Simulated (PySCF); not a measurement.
Species: C₄H₆S₂Si.
Atom-mapped SMILES: `[SiH3:1][S:2][c:3]1[cH:4][cH:5][cH:6][s:7]1` (hydrogens: H8, H9, H10 on Si1; H11 on C4; H12 on C5; H13 on C6)

Cartesian coordinates in Å at the PBE0-D3(BJ)/def2-SVP level; atoms count from 1:
```xyz
13
C4H6S2Si angstrom
Si     2.739    1.116   -0.099
S      1.496   -0.215    1.047
C     -0.022   -0.246    0.157
C     -1.148   -0.926    0.562
C     -2.229   -0.783   -0.350
C     -1.919   -0.002   -1.430
S     -0.297    0.565   -1.347
H      2.150    2.484   -0.177
H      2.972    0.597   -1.478
H      4.008    1.127    0.680
H     -1.190   -1.505    1.485
H     -3.208   -1.244   -0.209
H     -2.549    0.276   -2.274
```

Computed with core-valence-separated Tamm–Dancoff BHandHLYP/aug-pcX-1 (pcseg-1 on H, def2-SVPD on Si, def2-SVPD on S) in PySCF, non-relativistic, gas phase, PBE0-D3(BJ)/def2-SVP geometry. Absolute energies from this functional tend to lie a few eV below measured edges; no shift was applied.

The lowest roots of each edge with f over 0.003 (five at most, numbered afresh; weaker and dark ones are left out), with transition dipoles (au) in the frame of the coordinates:

```tsv
root	edge	E (eV)	μx	μy	μz
1	C	283.39	0.0219	-0.0595	-0.0358
2	C	283.46	0.0291	-0.0780	-0.0465
3	C	283.52	-0.0294	0.0795	0.0480
4	C	284.23	0.0285	-0.0775	-0.0462
5	C	285.67	0.0640	0.0298	-0.0093
```

Problem. What are the oscillator strengths?

Solution. f = (2/3) ΔE |μ|², with ΔE in hartree (27.2114 eV):

```
root  ΔE (Eh)  |μ|² (au)      f  core hole on
   1  10.4143   0.005303  0.037            C5
   2  10.4170   0.009099  0.063            C4
   3  10.4193   0.009484  0.066            C6
   4  10.4452   0.008958  0.062            C3
   5  10.4982   0.005075  0.036            C6
```

Problem. Molecules are fixed in this frame and the field points along (1, 0, −1)/√2. What effective strengths 3 f cos²θ do the roots have (θ between field and μ)?

Solution. root 1 (C5): 0.035, root 2 (C4): 0.060, root 3 (C6): 0.062, root 4 (C3): 0.058, root 5 (C6): 0.057. Averaged over all orientations cos²θ is 1/3, which gives f back.

One conformer stands for the species.

Time and hardware: the PySCF run behind this (13 atoms in its input) took 28 s of wall time on one thread (processor not recorded).
